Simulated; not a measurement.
Q: The mean radii <r> (bohr) of the occupied orbitals of an atom or ion are listed with their occupations. Method: scalar-relativistic Kohn-Sham, exchange-only PBE, spin-polarised, spherical densities, point nucleus; computed with a radial shooting solver on a logarithmic mesh with Libxc functionals.

orbital  occ.      <r>
1s down     1  0.01196
1s up       1  0.01196
2s up       1  0.05020
2s down     1  0.05020
2p up       3  0.04811
2p down     3  0.04811
3s up       1   0.1292
3s down     1   0.1292
3p up       3   0.1353
3p down     3   0.1352
3d up       5   0.1234
3d down     5   0.1234
4s up       1   0.2654
4s down     1   0.2655
4p up       3   0.2842
4p down     3   0.2843
4d up       5   0.2851
4d down     5   0.2854
4f up       2   0.2627

Name the element and its charge. Open shells, if any, are filled with parallel spins first.

A: Z = 100, fermium, charge +52: Fm52+ in [Kr] 4d10 4f2. The 1s radius gives Z: for a bare nucleus <r> = (2 gamma + 1)/(2Z) with gamma = sqrt(1 - (Z/c)^2), 0.01184 bohr for Z = 100, and screening makes it slightly larger (0.01196 here). The occupations add up to 48, and the charge is Z minus that.

Cost: the run behind this took 0.21 s of wall time on one thread (processor not recorded).
